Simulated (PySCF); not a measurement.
One of the candidates below gave these computed data.

All candidates are C4H5Cl2FSi.

| technique | computed result |
| --- | --- |
| Triplet | lowest triplet excitation (Tamm–Dancoff): 4.52 eV [TDA B3LYP/def2-SVPD] |
| Rotational structure | rotational constants A, B, C: 2.229, 0.542, 0.486 GHz [GFN2-xTB] |
| UV, first state | lowest singlet excitation: 5.06 eV (245 nm, f = 0.001) [TDDFT B3LYP/def2-SVPD] |
| Dipole | 2.18 D [B3LYP/def2-SVPD] |
| NMR, other nuclei | isotropic shieldings of nuclei other than C and H, by class: 427 (1 F), 347 (1 Si), 896 (2 Cl) ppm [GIAO PBE0/pcSseg-1] |
| 13C NMR | chemical shifts (computed TMS as zero) by class: 220.8 (1 C), 93.3 (1 C), 91.9 (1 C), 81.8 (1 C) ppm [GIAO PBE0/pcSseg-1] |
| UV, strongest line | among the 8 lowest singlet transitions: S5 at 6.87 eV (180 nm, f = 0.387) [TDDFT B3LYP/def2-SVPD] |
| 1H NMR | chemical shifts (computed TMS as zero) by class: 5.94 (1 H), 5.45 (1 H), 5.25 (2 H), 5.18 (1 H) ppm [GIAO PBE0/pcSseg-1] |
| Polarisability | 104.9 au [B3LYP/def2-SVPD] |

Gas-phase values; electronic properties from PySCF, density fitting. Levels stand in brackets. Isolated species at its GFN2-xTB geometry (one conformer only). NMR classes are plain means over equivalent atoms (diastereotopic ones count apart unless rotation or inversion swaps them), as if these changed places fast.

Question: Which candidate is it?
A. `FCC=C=C[SiH](Cl)Cl`
B. `CC#C[SiH2]C(F)(Cl)Cl`
C. `C[SiH2]C#CC(F)(Cl)Cl`
D. `CC#CC(Cl)(Cl)[SiH2]F`
E. `F[Si@H](Cl)C1=C(Cl)CC1`

Answer: A. It is `FCC=C=C[SiH](Cl)Cl`. Numbering: `[F:1][CH2:2][CH:3]=[C:4]=[CH:5][SiH:6]([Cl:7])[Cl:8]`. Its formula, C4H5Cl2FSi, gives 2 degrees of unsaturation: 0 rings and 2 π bonds in the structure found. 4 carbons fall into 4 classes; from least to most shielded: central carbon of cumulated double bonds [C4] (220.8 ppm), outer carbon of cumulated double bonds [C3] (93.3 ppm), outer carbon of cumulated double bonds [C5] (91.9 ppm), sp3 C–F carbon [C2] (81.8 ppm). Hydrogen classes from least to most shielded: 1 H on a chlorine-bound silicon, Si6 (5.94 ppm), 1 H on an outer carbon of cumulated double bonds, C5 (5.45 ppm), 2 H on an sp3 C–F carbon, C2 (5.25 ppm), 1 H on an outer carbon of cumulated double bonds, C3 (5.18 ppm). The other shieldings belong to: 427 ppm, alkyl fluorine [F1]; 347 ppm, chlorine-bound silicon [Si6]; 896 ppm, silicon-bound chlorine [Cl7/Cl8]. S1 is mainly HOMO→LUMO (weight 0.97); the largest Löwdin shares of the orbital it empties are 0.32 on an outer carbon of cumulated double bonds, 0.27 on the central carbon of cumulated double bonds, 0.10 on an outer carbon of cumulated double bonds and 0.07 on the sp3 C–F carbon, of the orbital it fills 0.27 on the central carbon of cumulated double bonds, 0.22 on an outer carbon of cumulated double bonds, 0.13 on the chlorine-bound silicon and 0.09 on an outer carbon of cumulated double bonds. The optimised geometry has point group C1 and is an asymmetric top.

The others, at the same levels:
- `F[Si@H](Cl)C1=C(Cl)CC1` fails: its computed 13C shifts are 161.4 (1 C), 149.7 (1 C), 41.5 (1 C), 29.3 (1 C) ppm, 1H shifts are 5.58 (1 H), 2.88 (1 H), 2.86 (1 H), 2.63 (1 H), 2.58 (1 H) ppm and rotational constant A is 1.657 GHz (against 2.229 GHz).
- `CC#C[SiH2]C(F)(Cl)Cl` fails: its computed 13C shifts are 138.0 (1 C), 118.2 (1 C), 77.5 (1 C), 6.0 (1 C) ppm, 1H shifts are 4.60 (2 H), 2.19 (3 H) ppm and lowest singlet excitation is 5.72 eV (217 nm, f = 0.001) (against 5.06 eV).
- `C[SiH2]C#CC(F)(Cl)Cl` fails: its computed 13C shifts are 119.7 (1 C), 104.8 (1 C), 104.6 (1 C), -5.6 (1 C) ppm, 1H shifts are 4.53 (2 H), 0.42 (3 H) ppm and lowest singlet excitation is 5.39 eV (230 nm, f = 0.001) (against 5.06 eV).
- `CC#CC(Cl)(Cl)[SiH2]F` fails: its computed 13C shifts are 104.8 (1 C), 82.0 (1 C), 75.0 (1 C), 5.6 (1 C) ppm, 1H shifts are 4.83 (2 H), 2.26 (3 H) ppm and lowest singlet excitation is 5.32 eV (233 nm, f = 0.006) (against 5.06 eV).

Each candidate is one conformer, not necessarily the lowest. The conformers computed, where there is a choice (atom-mapped SMILES and torsion angles):
- `[F:1][CH2:2][CH:3]=[C:4]=[CH:5][SiH:6]([Cl:7])[Cl:8]`: F1–C2–C3–C4 2°, C4–C5–Si6–Cl7 -15°
- `[F:1][Si@H:2]([Cl:3])[C:4]1=[C:5]([Cl:6])[CH2:7][CH2:8]1`: F1–Si2–C4–C5 -173°
- `[CH3:1][C:2]#[C:3][SiH2:4][C:5]([F:6])([Cl:7])[Cl:8]`: C3–Si4–C5–F6 180°
- `[CH3:1][C:2]#[C:3][C:4]([Cl:5])([Cl:6])[SiH2:7][F:8]`: C3–C4–Si7–F8 -56°

Run times: 10 timed runs behind this (inputs of 13 atoms) took 26 s to 2.9 min of wall time each (median 65 s), on one thread of various Arm Neoverse and Intel Xeon processors. Among them: PBE0/pcSseg-1 NMR shielding (5 runs), 26 s to 1.9 min each; TDDFT B3LYP/def2-SVPD (4 runs), 54 to 93 s each. Each time covers all that its run computed. The hosts were shared with other jobs.
